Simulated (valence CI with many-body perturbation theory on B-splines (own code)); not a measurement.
## Rn47+: calculated level list

Computed by valence CI with perturbative core correlation (CI+MBPT): three valence electrons over a frozen Dirac-Fock core [Kr], a basis of 7 s, 7 p, 8 d, 6 f, 4 g, 1 h functions for each j, with the one-electron correlation potential Σ1, the two-electron term Σ2, the three-electron term Σ3, Breit, model QED; selected CI, second order for the rest, scaled by the run's own slope (own B-spline code, finite nucleus).

No measured spectrum was set against this ion. As an estimate, large intervals hold to a few tenths of a per cent, small ones and those within an open d or f shell to about a per cent. The list stops below the first excitations out of the core.

Levels 1 to 19 of 19, with energies above the lowest level, (4d3/2^3) J=3/2. "Leading %" is the weight of the configuration and term that name the level; weights of strongly mixed levels are sums over their largest components and can fall short. In the jj column 3d3/2^4 stands for four electrons in 3d with j = 3/2. Lifetimes count E1, E2, E3, M1 and M2 decay at the calculated energies, and are blank where another channel may lead or the interval is too uncertain; long ones can be off by a factor of two.

```
No.  Configuration  Term     J  E (eV)  Leading %  Lifetime             Leading jj
  1            4d³    ⁴F   3/2    0.00         43                   4d3/2^3 (99 %)
  2            4d³    ⁴F   5/2   37.14         81   1.62 μs   4d3/2^2 4d5/2 (99 %)
  3            4d³    ⁴P   3/2   39.87         38   2.07 μs   4d3/2^2 4d5/2 (99 %)
  4            4d³    ²G   7/2   42.28         50    855 μs   4d3/2^2 4d5/2 (98 %)
  5            4d³    ²H   9/2   42.31         48    3820 s  4d3/2^2 4d5/2 (100 %)
  6            4d³    ⁴P   1/2   42.53         57   5.50 μs  4d3/2^2 4d5/2 (100 %)
  7            4d³    ²D   5/2   53.65         47   18.2 μs   4d3/2^2 4d5/2 (97 %)
  8            4d³    ⁴F   7/2   78.60         69    919 ns   4d3/2 4d5/2^2 (99 %)
  9            4d³    ⁴F   9/2   81.10         49   1.57 μs   4d3/2 4d5/2^2 (99 %)
 10            4d³    ⁴P   3/2   83.10         40    807 ns  4d3/2 4d5/2^2 (100 %)
 11            4d³    ²P   1/2   84.57         57   1.22 μs  4d3/2 4d5/2^2 (100 %)
 12            4d³    ⁴P   5/2   84.92         44   1.47 μs   4d3/2 4d5/2^2 (98 %)
 13            4d³    ²H  11/2   85.73        100   3.98 μs  4d3/2 4d5/2^2 (100 %)
 14            4d³    ²D   5/2   89.52         43   2.48 μs   4d3/2 4d5/2^2 (99 %)
 15            4d³    ²F   7/2   89.71         77   3.12 μs   4d3/2 4d5/2^2 (99 %)
 16            4d³    ²D   3/2   99.26         82   1.66 μs   4d3/2 4d5/2^2 (98 %)
 17            4d³    ²G   9/2  122.46         49    793 ns         4d5/2^3 (99 %)
 18            4d³    ²P   3/2  128.63         43    757 ns         4d5/2^3 (98 %)
 19            4d³    ²D   5/2  133.57         59    644 ns         4d5/2^3 (98 %)
```

The ionisation energy to 4d² ³F2 of the next ion comes out as 2536.1 eV (NIST: 2535 ± 4 eV (theoretical)). All 19 levels together are meant to be complete up to 162.97 eV.

Run time: the run behind this took 33 s of wall time on one thread of Intel Xeon at 2.3 GHz. The host was shared, so the time is rough.
